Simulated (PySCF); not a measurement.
**How methods differ on the ionisation energy of Ra⁵⁹⁺**

Ra⁵⁹⁺ [Ar] 3d10 4s1 [4s1/2^1, M_J = 1/2] → Ra⁶⁰⁺ [Ar] 3d10, as a difference of total energies. Computed with PySCF 2.14 in an uncontracted even-tempered set (16 s from 10 bohr⁻², ratio 2.8; 13 p from 13 bohr⁻², ratio 2.8; 8 d from 24 bohr⁻², ratio 2.8; 4 f from 52 bohr⁻², ratio 3), with the two-component X2C-1e Hamiltonian. Correlated levels: [Ne] frozen; the 72 highest virtual spinors dropped. "Screened" scales the spin-orbit matrix elements by Boettger's factors to mimic the two-electron term; Breit and QED terms are absent.

| method | ionisation energy (eV) |
| --- | --- |
| GHF (spin-free) | 4013.5 |
| GMP2 (spin-free) | 4014.8 |
| GHF (screened spin-orbit) | 4012.5 |
| GMP2 (screened spin-orbit) | 4013.8 |

Breit and QED terms and the two-electron picture change are absent.

For comparison: 4040 ± 4 eV (semi-empirical (NIST evaluation); NIST Atomic Spectra Database, ionization energies).
